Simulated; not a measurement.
Problem. Valence configurations of neutral copernicium (all share [Rn]). Calculated with a radial shooting solver on a logarithmic mesh with Libxc functionals: Dirac Kohn-Sham, PBE, spin-unpolarised, spherical densities, finite nucleus; open shells are shared between the two j in proportion to 2j + 1; Fermi nuclear charge, rms radius 6.07 fm (estimated from 0.836 A^(1/3) + 0.57 fm). Order these by energy: 5f13 6d10 7s2 7p1; 5f13.5 6d9 7s1 7p2.5; 5f13.5 6d10 7s2 7p0.5; 5f13 6d9 7s2 7p2; 5f14 6d10 7s1 7p1; 5f14 6d10 7s2; 5f13.5 6d9 7s2 7p1.5; 5f14 6d8 7s2 7p2; 5f14 6d9 7s2 7p1; 5f14 6d6 7s2 7p4.

Solution. From the lowest, in eV above it: 5f14 6d10 7s2 0.000; 5f14 6d9 7s2 7p1 7.968; 5f14 6d10 7s1 7p1 8.374; 5f14 6d8 7s2 7p2 17.999; 5f13.5 6d10 7s2 7p0.5 36.255; 5f14 6d6 7s2 7p4 43.954; 5f13.5 6d9 7s2 7p1.5 45.782; 5f13.5 6d9 7s1 7p2.5 55.889; 5f13 6d10 7s2 7p1 74.909; 5f13 6d9 7s2 7p2 86.018. A standard periodic table (an extrapolation for this element) lists [Rn] 5f14 6d10 7s2 as the ground configuration; this level of theory agrees among the configurations tried. The energies are those of spherical spin-averaged densities, not of single terms.

Timing: 10 timed runs behind this needed 0.18 to 0.2 s of wall time each (median 0.19 s), on one thread (processor not recorded).
